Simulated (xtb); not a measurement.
ClO, charge +1, triplet, at a GFN2-xTB geometry (a state made from the parent by changing its charge; the spin is typed, not shown lowest), atoms displaced at random by about 0.06 Å a coordinate; GFN2-xTB in xtb 6.7.1.

Input for xtb:
```
$ xtb mol.xyz --gfn 2 --chrg 1 --uhf 2 --opt --json

# file mol.xyz
2

Cl    -0.04630356     0.06059806    -0.40087826
O     -0.05294064    -0.03839292     0.93533358
```

Write the output that xtb gives for this input, abridged.


```
   ID    Z sym.   atoms
    1   17 Cl     1
    2    8 O      2

           -------------------------------------------------
          |                Calculation Setup                |
           -------------------------------------------------

           -------------------------------------------------
          |                 G F N 2 - x T B                 |
           -------------------------------------------------

          ...................................................
          :                      SETUP                      :
          :.................................................:
          :  # basis functions                  14          :
          :  # atomic orbitals                  13          :
          :  # shells                            5          :
          :  # electrons                        12          :
          :  max. iterations                   250          :
          :  Hamiltonian                  GFN2-xTB          :
          :  restarted?                      false          :
          :  GBSA solvation                  false          :
          :  PC potential                    false          :
          :  electronic temp.          300.0000000     K    :
          :  accuracy                    1.0000000          :
          :  -> integral cutoff          0.2500000E+02      :
          :  -> integral neglect         0.1000000E-07      :
          :  -> SCF convergence          0.1000000E-05 Eh   :
          :  -> wf. convergence          0.1000000E-03 e    :
          :  Broyden damping             0.4000000          :
          :  net charge                          1          :
          :  unpaired electrons                  2          :
          ...................................................

 iter      E             dE          RMSdq      gap      omega  full diag
   1     -7.7082734 -0.770827E+01  0.118E+01    6.71       0.0  T
   2     -7.8587321 -0.150459E+00  0.350E+00    6.62       1.0  T
   3     -7.8748633 -0.161312E-01  0.193E+00    6.84       1.0  T
   4     -7.8754702 -0.606921E-03  0.729E-01    6.88       1.0  T
   5     -7.8762733 -0.803097E-03  0.200E-01    6.92       1.0  T
   6     -7.8763156 -0.422949E-04  0.636E-02    6.92       1.1  T
   7     -7.8763167 -0.106537E-05  0.547E-02    6.92       1.3  T
   8     -7.8763200 -0.330041E-05  0.998E-03    6.92       7.1  T
   9     -7.8763201 -0.120677E-06  0.315E-03    6.92      22.4  T
  10     -7.8763201 -0.100759E-07  0.268E-05    6.92    2641.2  T
  11     -7.8763201  0.806466E-12  0.332E-05    6.92    2130.0  T

   *** convergence criteria satisfied after 11 iterations ***

 transition dipole moment (au) for excitation:           6           7
     X       Y       Z
  -0.0000  -0.0000  -0.0000  total (au/Debye):    0.000   0.000
 dE (eV)             :    0.000
 oscillator strength :  0.39016E-37

         :::::::::::::::::::::::::::::::::::::::::::::::::::::
         ::                     SUMMARY                     ::
         :::::::::::::::::::::::::::::::::::::::::::::::::::::
         :: total energy              -7.853183454175 Eh    ::
         :: gradient norm              0.169837313444 Eh/a0 ::
         :: HOMO-LUMO gap              6.923804293752 eV    ::
         ::.................................................::
         :: SCC energy                -7.876320113550 Eh    ::
         :: -> isotropic ES            0.182912603847 Eh    ::
         :: -> anisotropic ES          0.011111920313 Eh    ::
         :: -> anisotropic XC         -0.005826886009 Eh    ::
         :: -> dispersion             -0.000320303398 Eh    ::
         :: repulsion energy           0.023136659376 Eh    ::
         :: add. restraining           0.000000000000 Eh    ::
         :: total charge               1.000000000000 e     ::
         :::::::::::::::::::::::::::::::::::::::::::::::::::::

      -----------------------------------------------------------
     |                   =====================                   |
     |                        A N C O P T                        |
     |                   =====================                   |
     |               Approximate Normal Coordinate               |
     |                Rational Function Optimizer                |
      -----------------------------------------------------------
      -----------------------------------------------------------
     |                   =====================                   |
     |                        A N C O P T                        |
     |                   =====================                   |
     |               Approximate Normal Coordinate               |
     |                Rational Function Optimizer                |
      -----------------------------------------------------------

          ...................................................
          :                      SETUP                      :
          :.................................................:
          :   optimization level            normal          :
          :   max. optcycles                   200          :
          :   ANC micro-cycles                  20          :
          :   degrees of freedom                 1          :
          :.................................................:
          :   RF solver                   davidson          :
          :   write xtbopt.log                true          :
          :   linear (good luck)              true          :
          :   energy convergence         0.5000000E-05 Eh   :
          :   grad. convergence          0.1000000E-02 Eh/α :
          :   maxmium RF displ.          1.0000000          :
          :   Hlow (freq-cutoff)         0.1000000E-01      :
          :   Hmax (freq-cutoff)         5.0000000          :
          :   S6 in model hess.         20.0000000          :
          ...................................................

generating ANC from exact Hessian ...
[...]
 * total energy  :    -7.8531835 Eh     change       -0.1411316E-11 Eh
 * total energy  :    -7.8598268 Eh     change       -0.6643341E-02 Eh
 * total energy  :    -7.8638220 Eh     change       -0.3995191E-02 Eh
 * total energy  :    -7.8640928 Eh     change       -0.2708146E-03 Eh
 * total energy  :    -7.8641018 Eh     change       -0.9012172E-05 Eh
 * total energy  :    -7.8641018 Eh     change       -0.1783617E-07 Eh
   *** GEOMETRY OPTIMIZATION CONVERGED AFTER 6 ITERATIONS ***
[...]
          :  # basis functions                  14          :
          :  # atomic orbitals                  13          :
          :  # shells                            5          :
          :  # electrons                        12          :
          :  max. iterations                   250          :
          :  Hamiltonian                  GFN2-xTB          :
          :  restarted?                      false          :
          :  GBSA solvation                  false          :
          :  PC potential                    false          :
          :  electronic temp.          300.0000000     K    :
          :  accuracy                    1.0000000          :
          :  -> integral cutoff          0.2500000E+02      :
          :  -> integral neglect         0.1000000E-07      :
          :  -> SCF convergence          0.1000000E-05 Eh   :
          :  -> wf. convergence          0.1000000E-03 e    :
          :  Broyden damping             0.4000000          :
          :  net charge                          1          :
          :  unpaired electrons                  2          :
          ...................................................

 iter      E             dE          RMSdq      gap      omega  full diag
   1     -7.8726982 -0.787270E+01  0.181E-06    6.74       0.0  T
   2     -7.8726982 -0.888178E-15  0.117E-06    6.74   60237.9  T
   3     -7.8726982 -0.621725E-14  0.651E-07    6.74  100000.0  T

   *** convergence criteria satisfied after 3 iterations ***

 transition dipole moment (au) for excitation:           6           7
     X       Y       Z
   0.0000   0.0000   0.0000  total (au/Debye):    0.000   0.000
 dE (eV)             :    0.000
 oscillator strength :  0.20527E-37

         :::::::::::::::::::::::::::::::::::::::::::::::::::::
         ::                     SUMMARY                     ::
         :::::::::::::::::::::::::::::::::::::::::::::::::::::
         :: total energy              -7.864101830605 Eh    ::
         :: gradient norm              0.000097257378 Eh/a0 ::
         :: HOMO-LUMO gap              6.735932625125 eV    ::
         ::.................................................::
         :: SCC energy                -7.872698181218 Eh    ::
         :: -> isotropic ES            0.183543526132 Eh    ::
         :: -> anisotropic ES          0.005556612932 Eh    ::
         :: -> anisotropic XC         -0.003801557392 Eh    ::
         :: -> dispersion             -0.000318187369 Eh    ::
         :: repulsion energy           0.008596350613 Eh    ::
         :: add. restraining           0.000000000000 Eh    ::
         :: total charge               1.000000000000 e     ::
         :::::::::::::::::::::::::::::::::::::::::::::::::::::

           -------------------------------------------------
          |                Property Printout                |
           -------------------------------------------------

    * Orbital Energies and Occupations

         #    Occupation            Energy/Eh            Energy/eV
      -------------------------------------------------------------
         1        2.0000           -1.3992763             -38.0762
         2        2.0000           -1.0609702             -28.8705
         3        2.0000           -0.9485624             -25.8117
         4        2.0000           -0.9485624             -25.8117
         5        2.0000           -0.9433591             -25.6701
         6        1.0000           -0.7822039             -21.2849
         7        1.0000           -0.7822039             -21.2849 (HOMO)
         8                         -0.5346629             -14.5489 (LUMO)
         9                         -0.3727424             -10.1428
        10                         -0.3727424             -10.1428
        11                         -0.3362880              -9.1509
        12                         -0.3362880              -9.1509
        13                          0.0979674               2.6658
      -------------------------------------------------------------
                  HL-Gap            0.2475410 Eh            6.7359 eV
             Fermi-level           -0.7606075 Eh          -20.6972 eV

     #   Z          covCN         q      C6AA      α(0)
     1  17 Cl       0.940     0.830    77.638    13.480
     2   8 O        0.940     0.170    13.005     4.837

 Mol. C6AA /au·bohr⁶  :        153.408894
 Mol. C8AA /au·bohr⁸  :       5323.076330
 Mol. α(0) /au        :         18.316688

Wiberg/Mayer (AO) data.
largest (>0.10) Wiberg bond orders for each atom

 ---------------------------------------------------------------------------
     #   Z sym  total        # sym  WBO       # sym  WBO       # sym  WBO
 ---------------------------------------------------------------------------
     1  17 Cl   2.117 --     2 O    2.117
     2   8 O    2.117 --     1 Cl   2.117
 ---------------------------------------------------------------------------

Topologies differ in total number of bonds
Writing topology from bond orders to xtbtopo.mol

molecular dipole:
                 x           y           z       tot (Debye)
 q only:       -0.089       0.088      -0.396
   full:       -0.088       0.114      -0.751       1.943
molecular quadrupole (traceless):
                xx          xy          yy          xz          yz          zz
 q only:       -0.601      -0.011      -0.593       0.045      -0.169       1.194
  q+dip:       -0.170      -0.015      -0.163       0.100      -0.104       0.333
   full:       -0.103      -0.015      -0.097       0.101      -0.089       0.200

optimized geometry written to: xtbopt.xyz

           -------------------------------------------------
          | TOTAL ENERGY               -7.864101830605 Eh   |
          | GRADIENT NORM               0.000097257378 Eh/α |
          | HOMO-LUMO GAP               6.735932625125 eV   |
           -------------------------------------------------
```
